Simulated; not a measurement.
Exchange energies: the exact (Fock) value of the Kohn-Sham orbitals and density-functional approximations, as 100 (|E| - |E exact|)/|E exact|, negative where the magnitude is too small. Species: Cf25+ [Xe] 4f14 5d5; Hg [Hg]; No2+ [Rn] 5f14; Rn [Rn]. All-electron calculation, non-relativistic Kohn-Sham, LDA (Slater exchange, Perdew-Wang correlation), spin-polarised, spherical densities, point nucleus. Program: a radial shooting solver on a logarithmic mesh with Libxc functionals. Every spin shell is full or empty, so the densities are truly spherical. Functionals are evaluated on that one density, not self-consistently.

| functional | Cf25+ | Hg | No2+ | Rn |
|---|---|---|---|---|
| exact (hartree) | -454.258 | -344.957 | -511.399 | -387.267 |
| LDA | -3.68 | -3.76 | -3.36 | -3.71 |
| revPBE | -0.31 | -0.22 | -0.22 | -0.30 |
| RPBE | -0.28 | -0.19 | -0.19 | -0.27 |
| PW91 | -0.03 | +0.08 | +0.08 | +0.01 |
| PW86 | -0.49 | -0.36 | -0.43 | -0.45 |
| B86b | -0.08 | +0.03 | +0.02 | -0.04 |
| G96 | +0.42 | +0.50 | +0.52 | +0.43 |
| APBE | +0.15 | +0.28 | +0.23 | +0.20 |
| TPSS | -0.52 | -0.40 | -0.45 | -0.48 |
| revTPSS | -0.95 | -0.87 | -0.85 | -0.93 |
| r2SCAN | -0.26 | -0.16 | -0.21 | -0.22 |
| Tao-Mo | -0.89 | -0.80 | -0.79 | -0.87 |
| TASK | -1.70 | -1.80 | -1.62 | -1.79 |
| MVS | +0.01 | +0.09 | +0.05 | +0.04 |

Time and hardware: 4 timed runs behind this needed 0.37 to 0.5 s of wall time each, on one thread (processor not recorded).
